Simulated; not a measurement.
C2H3NOSe can be A, `[SeH]C1=NCO1`, or B, `NC1[Se]C1=O`.

Program: an electronic-structure code. Geometries: PBE0-D4/def2-TZVP. ΔE: electronic, gas phase. CBS: MP2 limit from def2 TZ/QZ plus the TZ coupled-cluster correction, frozen cores. DFT in def2-TZVPP. B3LYP here is the variant with VWN-RPA as its local correlation; programs differ in this. For Se outer-core shells are correlated without core-valence functions, which leaves a few kJ/mol of doubt a bond. Scalar relativity is left out up to krypton. One conformer a species, not always the lowest.

A:

```xyz
8

Se    0.925   -1.996   -1.094
C     0.309   -0.355   -0.409
N     0.466    0.851   -0.809
C    -0.350    1.176    0.355
O    -0.455   -0.247    0.708
H     0.270   -2.747   -0.017
H    -1.334    1.588    0.127
H     0.167    1.729    1.140
```

B:

```xyz
8

N    -0.128   -0.312   -1.190
C     0.228   -0.395    0.124
Se    1.248    1.195    1.201
C    -0.455    0.386    1.148
O    -1.542    0.509    1.613
H     0.568   -0.587   -1.865
H    -0.641    0.513   -1.462
H     0.721   -1.309    0.431
```

(1) Which is lower in electronic energy at CCSD(T)/CBS, and by how much? (Best estimate.)

(2) Give E(B) − E(A) in kJ/mol with CCSD(T)/def2-TZVPP, B3LYP-D4, PBE-D4, CCSD/def2-TZVPP, PBE0-D4, ωB97M-V, HF/def2-TZVPP. (Estimate.)

Largest T1 diagnostic: 0.017.

Answers

(1) The calculation gave: B, by 83.4 kJ/mol.

(2) Computed: CCSD(T)/def2-TZVPP -75.7, B3LYP-D4 -101.8, PBE-D4 -110.2, CCSD/def2-TZVPP -66.3, PBE0-D4 -91.9, ωB97M-V -73.1, HF/def2-TZVPP -53.7. None reverses the order clearly.

In def2-TZVPP, CCSD(T) changes the Hartree–Fock value by −22.0 kJ/mol (the triples alone add −9.4 kJ/mol) and MP2 changes it by −34.2 kJ/mol. From PBE to PBE0 (25 % exact exchange), in def2-TZVPP and without D4, E(B) − E(A) moves by +18.2 kJ/mol.

Wall times of runs on species here (8 atoms): PBE-D4/def2-TZVPP single point (2 runs), 1.8 to 2 s each; PBE0-D4/def2-TZVPP single point (2 runs), 2.1 to 2.7 s each; B97M-V/def2-TZVPP single point, 7 s; wB97M-V/def2-TZVPP single point (2 runs), 9 to 10 s each; PBE0-D4/def2-TZVP vibrational analysis, 94 s; CCSD(T)/def2-TZVPP single point (2 runs), 1.8 to 2.2 min each. They ran on 4 threads of Arm Neoverse V1 or Arm Neoverse V2. The hosts were shared, and the program was a development build.
